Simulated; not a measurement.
```yaml
crystal:
  periodic: [true, true, true]
  atoms:
    - {symbol: C, position_ang: [1.114900, -1.951738, -3.938248]}
    - {symbol: C, position_ang: [-0.017873, -1.705279, -2.954755]}
    - {symbol: C, position_ang: [0.108767, -0.406233, -2.168295]}
    - {symbol: C, position_ang: [1.296261, -0.367641, -1.218878]}
    - {symbol: C, position_ang: [1.442837, 0.945486, -0.457575]}
    - {symbol: C, position_ang: [0.251120, 1.346215, 0.405836]}
    - {symbol: C, position_ang: [-0.109252, 0.326477, 1.473670]}
    - {symbol: C, position_ang: [-1.293749, 0.711881, 2.356523]}
    - {symbol: C, position_ang: [-1.689550, -0.454456, 3.250342]}
    - {symbol: C, position_ang: [-1.013825, 1.951151, 3.195106]}
    - {symbol: H, position_ang: [2.077380, -2.061333, -3.433653]}
    - {symbol: H, position_ang: [0.944803, -2.862880, -4.516520]}
    - {symbol: H, position_ang: [1.205532, -1.122195, -4.645934]}
    - {symbol: H, position_ang: [-0.967394, -1.695932, -3.500170]}
    - {symbol: H, position_ang: [-0.081951, -2.544535, -2.251767]}
    - {symbol: H, position_ang: [0.178221, 0.436398, -2.868977]}
    - {symbol: H, position_ang: [-0.814729, -0.251084, -1.600634]}
    - {symbol: H, position_ang: [1.217127, -1.203190, -0.513400]}
    - {symbol: H, position_ang: [2.220439, -0.539507, -1.779489]}
    - {symbol: H, position_ang: [1.639748, 1.749054, -1.176926]}
    - {symbol: H, position_ang: [2.333746, 0.884528, 0.178412]}
    - {symbol: H, position_ang: [-0.625233, 1.527170, -0.227518]}
    - {symbol: H, position_ang: [0.481823, 2.307187, 0.875662]}
    - {symbol: H, position_ang: [0.765147, 0.142154, 2.113379]}
    - {symbol: H, position_ang: [-0.338611, -0.632365, 0.995485]}
    - {symbol: H, position_ang: [-2.141822, 0.934216, 1.694127]}
    - {symbol: H, position_ang: [-1.931910, -1.343397, 2.662009]}
    - {symbol: H, position_ang: [-2.559731, -0.209466, 3.864855]}
    - {symbol: H, position_ang: [-0.869911, -0.717396, 3.927067]}
    - {symbol: H, position_ang: [-0.152038, 1.784534, 3.850124]}
    - {symbol: H, position_ang: [-0.800943, 2.827376, 2.579824]}
    - {symbol: H, position_ang: [-1.869344, 2.194828, 3.830315]}
basis:
  gaussian: {orbitals: aug-cc-pVDZ, fitting: {mean_field: cc-pVTZ-jkfit}}
hamiltonian: {xc: {name: HSE06}, dispersion: d4}
```

```sh
$ dft run in.yaml --threads 4 --pin off --events-out ev --progress --plain --max-ram 41984MiB --backend cuda --devices 0, --max-vram 37GiB
```

(1) How does the program answer? (Best estimate.)

## Answers

(1) Computed: The input was rejected before any iteration.
```
Error: YAML parse error: error: line 2 column 3: crystal: missing field `lattice` (a structure is typed as `lattice` and `atoms`, a molecule's as `atoms` in Å alone, or read from a run's directory, `checkpoint`)
 --> <input>:2:3
1 | crystal:
2 |   periodic: [true, true, true]
3 |   atoms:
4 |     - {symbol: C, position_ang: [1.114900, -1.951738, -3.938248]}
```

HSE06 is defined as in plane-wave codes.
